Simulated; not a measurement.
The numbers below are computed, except where a source is named.
Species: the polonium ion Po37+. Configuration: [Kr] 4d10 4f1. Level of theory: non-relativistic Kohn-Sham, TPSS, spin-polarised, spherical densities, point nucleus; open shells are filled with parallel spins first (spin-orbit coupling, left out, can overturn this in heavy ions); meta-GGA in the generalised Kohn-Sham scheme; relativity is left out, which matters for an element this heavy (a radial shooting solver on a logarithmic mesh with Libxc functionals).

Radial electron density D(r) = 4 pi r^2 rho(r):

```
   r/bohr * D(r) (the largest magnitude, 154, reaches the edge; | marks zero)
 0.001773 |   *
 0.001999 |    *
 0.002254 |      *
 0.002541 |       *
 0.002865 |         *
  0.00323 |           *
 0.003642 |             *
  0.00414 |               *
 0.004668 |                  *
 0.005263 |                     *
 0.005934 |                        *
  0.00669 |                           *
 0.007543 |                              *
 0.008505 |                                 *
 0.009589 |                                   *
  0.01081 |                                     *
  0.01219 |                                      *
  0.01374 |                                      *
  0.01562 |                                     *
  0.01761 |                                    *
  0.01986 |                                   *
  0.02239 |                                   *
  0.02525 |                                   *
  0.02846 |                                     *
  0.03209 |                                       *
  0.03618 |                                           *
   0.0408 |                                                *
    0.046 |                                                    *
  0.05228 |                                                      *
  0.05895 |                                                      *
  0.06646 |                                                    *
  0.07494 |                                                 *
  0.08449 |                                              *
  0.09526 |                                             *
   0.1074 |                                              *
   0.1211 |                                                 *
   0.1365 |                                                  *
    0.154 |                                                *
   0.1736 |                                         *
   0.1973 |                                 *
   0.2224 |                         *
   0.2508 |                      *
   0.2828 |                      *
   0.3188 |                        *
   0.3595 |                         *
   0.4053 |                      *
    0.457 |                *
   0.5152 |         *
   0.5809 |    *
   0.6603 | *
   0.7444 |*
   0.8394 *
   0.9464 *
    1.067 *
    1.203 *
```

D(r) has 4 maxima, at r = 0.0134, 0.0557, 0.135, 0.345 bohr, and minima at 0.0231, 0.0945, 0.261 bohr, inside which lie 1.92, 11.60, 29.41 electrons.

The run behind this took 0.13 s of wall time on one thread (processor not recorded).
